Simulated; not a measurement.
All-electron atom: Pu LXXXIX in [He] 2s2 2p2.

Method: Dirac Kohn-Sham, PBE, spin-unpolarised, spherical densities, finite nucleus; open shells fill j = l - 1/2 first; Fermi nuclear charge, rms radius 5.8948 fm; computed with a radial shooting solver on a logarithmic mesh with Libxc functionals.

Energy parts (eV):
| part | energy |
|---|---|
| total | -411311.85 |
| kinetic | 571022.88 |
| electron-nucleus | -992882.32 |
| Hartree | 14156.97 |
| exchange-correlation | -3609.37 |

Orbitals (lengths in bohr, moments of r in powers of bohr; <r^-3> diverges for s and p1/2; r(max) is where P^2 peaks; r(90%) holds 90 % of the orbital's charge):
orbital  occ.  eigenvalue (eV)  r(90%)      <r^2>  <r^-3>    r(max)
1s1/2       2        -133295.4  0.0245  0.0002453       -  0.007810
2s1/2       2        -33110.33  0.0841   0.003416       -   0.04621
2p1/2       2        -32672.55  0.0722   0.002309       -   0.03256
2p3/2       0        -28094.87  0.0849   0.003345   41410   0.04137
3s1/2       0        -13907.91   0.188    0.01882       -    0.1230
3p1/2       0        -13768.88   0.177    0.01629       -    0.1122
3p3/2       0        -12436.81   0.197    0.02029   13280    0.1271

The highest occupied level is 2p1/2 at -32673 eV. The density falls to 0.001 e/bohr^3 at r = 0.23 bohr. For comparison, the ionisation energy in NIST's Atomic Spectra Database is 32800 eV (theoretical). In exact Kohn-Sham theory the highest level is minus the ionisation energy; the functional's error, spin-orbit coupling or QED terms that a run lacks, the filling of open shells and the uncertainty of a tabulated value can all part the two. Summed over all electrons, <r^2> = 0.01194 bohr^2, which gives a Langevin (diamagnetic) susceptibility term of -0.00946 x 10^-6 cm^3/mol.

Beside tabulated values, note that spin-unpolarised runs miss the spin-polarisation part of the exchange energy of open shells.

Run time: the calculation behind this took 0.04 s (wall time) on one thread (processor not recorded).
